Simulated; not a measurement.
The numbers below are computed, except where a source is named.
The tennessine ion Ts100+, 17 electrons, occupied as [Ne] 3s2 3p5 (not the ground configuration).

Level of theory: Dirac Kohn-Sham, PBEsol, spin-unpolarised, spherical densities, finite nucleus; open shells fill j = l - 1/2 first; Fermi nuclear charge, rms radius 6.13 fm (estimated from 0.836 A^(1/3) + 0.57 fm) (a radial shooting solver on a logarithmic mesh with Libxc functionals).

Energy parts (eV):
| part | energy |
|---|---|
| total | -1045261.00 |
| kinetic | 1749693.33 |
| electron-nucleus | -2860224.04 |
| Hartree | 74898.95 |
| exchange-correlation | -9629.24 |

Orbitals (lengths in bohr, moments of r in powers of bohr; r(90%) holds 90 % of the orbital's charge):
| orbital | occ. | eigenvalue (eV) | <r^4> | r(90%) | <r> | <r^2> |
|---|---|---|---|---|---|---|
| 1s1/2 | 2 | -226974.1 | 4.661e-08 | 0.0173 | 0.008989 | 0.0001197 |
| 2s1/2 | 2 | -55437.64 | 5.222e-06 | 0.0596 | 0.03658 | 0.001662 |
| 2p1/2 | 2 | -54650.60 | 2.593e-06 | 0.0495 | 0.02783 | 0.001035 |
| 2p3/2 | 4 | -40427.94 | 9.001e-06 | 0.0682 | 0.04187 | 0.002140 |
| 3s1/2 | 2 | -21538.33 | 0.0001614 | 0.140 | 0.09402 | 0.01028 |
| 3p1/2 | 2 | -21208.78 | 0.0001241 | 0.132 | 0.08583 | 0.008763 |
| 3p3/2 | 3 | -17320.85 | 0.0002816 | 0.161 | 0.1077 | 0.01354 |
| 3d3/2 | 0 | -16867.14 | 0.0001549 | 0.140 | 0.09065 | 0.009564 |
| 3d5/2 | 0 | -16195.02 | 0.0001888 | 0.147 | 0.09645 | 0.01071 |
| 4s1/2 | 0 | -11141.60 | 0.001993 | 0.260 | 0.1821 | 0.03773 |

The highest occupied level is 3p3/2 at -17320.8 eV. The electron density at the nucleus is 5.467e+07 e/bohr^3. Summed over all electrons, <r^2> = 0.09289 bohr^2, which gives a Langevin (diamagnetic) susceptibility term of -0.0736 x 10^-6 cm^3/mol. The density falls to 0.001 e/bohr^3 at r = 0.35 bohr.

Run time: the calculation behind this took 0.05 s (wall time) on one thread (processor not recorded).
